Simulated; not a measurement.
Results of a calculation; reference values are marked as such.
All-electron atom: Zr3+ in [Kr] 4d1.

Level of theory: Dirac Kohn-Sham, exchange-only PBE, spin-unpolarised, spherical densities, finite nucleus; open shells are shared between the two j in proportion to 2j + 1; Fermi nuclear charge, rms radius 4.2694 fm (a radial shooting solver on a logarithmic mesh with Libxc functionals).

Energy parts (hartree):
| part | energy |
|---|---|
| total | -3595.45685 |
| kinetic | 3717.40611 |
| electron-nucleus | -8643.22146 |
| Hartree | 1441.80422 |
| exchange | -111.44572 |

Orbitals (lengths in bohr, moments of r in powers of bohr):
| orbital | occ. | eigenvalue (hartree) | <1/r> |
|---|---|---|---|
| 1s1/2 | 2 | -655.7751 | 41.26 |
| 2s1/2 | 2 | -91.68810 | 9.341 |
| 2p1/2 | 2 | -84.01853 | 9.315 |
| 2p3/2 | 4 | -80.86261 | 8.913 |
| 3s1/2 | 2 | -15.82861 | 3.160 |
| 3p1/2 | 2 | -12.97432 | 3.055 |
| 3p3/2 | 4 | -12.47176 | 2.959 |
| 3d3/2 | 4 | -7.43929 | 2.756 |
| 3d5/2 | 6 | -7.34744 | 2.731 |
| 4s1/2 | 2 | -2.94851 | 1.129 |
| 4p1/2 | 2 | -2.17354 | 1.012 |
| 4p3/2 | 4 | -2.10581 | 0.9864 |
| 4d3/2 | 0.4 | -1.00361 | 0.7037 |
| 4d5/2 | 0.6 | -0.99696 | 0.6985 |
| 5s1/2 | 0 | -0.88223 | 0.4403 |
| 5p1/2 | 0 | -0.69895 | 0.3853 |
| 5p3/2 | 0 | -0.68769 | 0.3794 |

The highest occupied level is 4d5/2 at -27.129 eV. For comparison, the ionisation energy in NIST's Atomic Spectra Database is 34.418 eV (measured). In exact Kohn-Sham theory the highest level is minus the ionisation energy, but local and semilocal functionals leave it too shallow, through self-interaction and a potential that decays too fast; potentials with the right tail come closer. The electron density at the nucleus is 7.474e+04 e/bohr^3.

Beside tabulated values, note that spin-unpolarised runs miss the spin-polarisation part of the exchange energy of open shells.

Cost: the run behind this took 0.1 s of wall time on one thread (processor not recorded).
